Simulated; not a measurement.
Reaction (ligand exchange at the Si–S bond): `C#CS[SiH3]` + `C[O][Zn][OH]` → `C[O][Zn][O][SiH3]` + `C#CS`

Calculated with an electronic-structure code (gas phase, PBE0-D4/def2-TZVP geometries, no zero-point term in ΔE). CCSD(T)/CBS is the MP2 limit (def2-TZVPP, def2-QZVPP) plus CCSD(T) − MP2 in def2-TZVPP, frozen cores. This one scheme is used for every species. DFT in def2-TZVPP. Scalar relativity is left out up to krypton. One conformer a species, not always the lowest.

`C#CS[SiH3]`:

Cartesian coordinates in Å:
```
C 1.958 1.246 0.260
C 1.332 0.247 0.507
S 0.492 -1.162 0.876
Si -1.282 -0.676 -0.247
H 2.513 2.128 0.044
H -1.889 0.566 0.285
H -0.941 -0.512 -1.679
H -2.184 -1.836 -0.045
```

`C[O][Zn][OH]`:

```xyz
8

C     0.686    1.051    0.912
O     0.612    0.576   -0.404
Zn   -0.321   -0.821   -0.940
O    -1.110   -2.264   -1.583
H     1.354    1.919    0.930
H     1.095    0.309    1.612
H    -0.287    1.378    1.303
H    -2.029   -2.148   -1.830
```

`C[O][Zn][O][SiH3]`:

Cartesian coordinates in Å:
```
C -0.360 1.793 2.231
O -0.384 0.402 2.058
Zn 0.066 -0.460 0.592
O 0.521 -1.483 -0.759
Si 0.349 -1.657 -2.364
H -1.037 2.319 1.544
H 0.643 2.221 2.108
H -0.690 2.017 3.251
H 0.762 -3.030 -2.758
H 1.193 -0.678 -3.108
H -1.064 -1.445 -2.794
```

`C#CS`:

```xyz
5

C     0.884    0.277   -0.839
C     0.151   -0.148    0.015
S    -0.780   -0.845    1.227
H     1.525    0.662   -1.597
H    -1.780    0.054    1.195
```

```tsv
level	ΔE (eV)
B97M-V	-0.50
PBE0-D4	-0.38
PBE-QIDH	-0.47
SCS-MP2/def2-QZVPP	-0.54
```

(1) What does CCSD(T)/CBS give? (An estimate is asked.)

Largest T1 diagnostic among the species: 0.017.

Results:

(1) The calculation gave: -0.49 eV. The listed levels differ from it by -0.01, 0.11, 0.02, -0.05 eV.

From r2SCAN to r2SCAN0 (25 % exact exchange), in def2-TZVPP and without D4, ΔE moves by −0.04 eV. The D4 term adds +0.04 eV with B3LYP and +0.02 eV with PBE0; it sums over pairs of atoms, weighted by their polarisabilities, and B3LYP, whose exchange is more repulsive, gets the larger term.

B3LYP here is the variant with VWN-RPA as its local correlation; programs differ in this.

Wall times of runs on species here (5 to 11 atoms): PBE0-D4/def2-TZVPP single point (4 runs), 1.9 to 4 s each on 2 to 4 threads, plus one NVIDIA H100 GPU for one of the runs; MP2/def2-QZVPP single point, 22 s on 2 threads; CCSD(T)/def2-TZVPP single point (2 runs), 11 to 71 s each on 2 threads; CCSD(T)/def2-QZVPP single point, 2.2 min on 2 threads. They ran on AMD EPYC 7R13 or Arm Neoverse V1 (where recorded). Some hosts and some GPUs were shared, and the program was a development build.
